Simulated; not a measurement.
Species: Cf63+. Configuration: [Ar] 3d10 4s2 4p5.

Method: Dirac Kohn-Sham, LDA (Slater exchange, Perdew-Wang correlation), spin-unpolarised, spherical densities, finite nucleus; open shells fill j = l - 1/2 first; Fermi nuclear charge, rms radius 5.84 fm (estimated from 0.836 A^(1/3) + 0.57 fm); computed with a radial shooting solver on a logarithmic mesh with Libxc functionals.

Energy parts (eV):
total: -807892.62
kinetic: 1048332.10
electron-nucleus: -1980440.21
Hartree: 134155.91
exchange-correlation: -9940.42

Orbitals (lengths in bohr, moments of r in powers of bohr; r(max) is where P^2 peaks; r(90%) holds 90 % of the orbital's charge):
| orbital | occ. | eigenvalue (eV) | r(90%) | r(max) | small-component weight |
|---|---|---|---|---|---|
| 1s1/2 | 2 | -138881.8 | 0.0232 | 0.007220 | 1.48e-01 |
| 2s1/2 | 2 | -29687.05 | 0.0813 | 0.04398 | 3.53e-02 |
| 2p1/2 | 2 | -28873.09 | 0.0699 | 0.03074 | 3.56e-02 |
| 2p3/2 | 4 | -23600.29 | 0.0846 | 0.04047 | 2.93e-02 |
| 3s1/2 | 2 | -10328.72 | 0.195 | 0.1237 | 1.26e-02 |
| 3p1/2 | 2 | -9962.471 | 0.186 | 0.1139 | 1.26e-02 |
| 3p3/2 | 4 | -8682.215 | 0.212 | 0.1325 | 1.08e-02 |
| 3d3/2 | 4 | -8121.487 | 0.188 | 0.1010 | 1.06e-02 |
| 3d5/2 | 6 | -7867.605 | 0.195 | 0.1058 | 1.02e-02 |
| 4s1/2 | 2 | -4982.047 | 0.373 | 0.2612 | 5.73e-03 |
| 4p1/2 | 2 | -4817.798 | 0.370 | 0.2549 | 5.66e-03 |
| 4p3/2 | 3 | -4376.403 | 0.406 | 0.2838 | 5.07e-03 |

The highest occupied level is 4p3/2 at -4376.4 eV. The density falls to 0.001 e/bohr^3 at r = 0.73 bohr. Summed over all electrons, <r^2> = 0.9558 bohr^2, which gives a Langevin (diamagnetic) susceptibility term of -0.757 x 10^-6 cm^3/mol. The electron density at the nucleus is 1.024e+07 e/bohr^3.

Timing: the calculation behind this took 0.11 s of wall time on one thread (processor not recorded).
